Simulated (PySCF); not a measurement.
Method: PySCF with PBE0-D3(BJ)/def2-TZVP. Isolated molecules, 0 K electronic values unless said otherwise. One relaxed conformer stands for a flexible species; it need not be the lowest. Excitations are Tamm–Dancoff values on a coarser integration grid. The basis has no diffuse functions, so Rydberg states are missing or too high.

Reference species (SMILES): `B[SiH]=C` (neutral, multiplicity 1).

| Item | Value |
|---|---|
| S1 oscillator strength | 0.327 |
| HOMO | -6.85 eV |
| S1 excitation (TDA) | 4.07 eV |

Changed species: `C=[SiH]C1CC1` (C–Si–C–C torsion 0°) (X = cyclopropyl; the reference has X = boryl).

Problem. Predict the effect on the S1 oscillator strength, HOMO and S1 excitation (TDA).

Solution. the S1 oscillator strength falls by 0.013, to 0.314; the HOMO rises by 0.71 eV, to -6.14 eV; the S1 excitation (TDA) rises by 1.40 eV, to 5.47 eV.
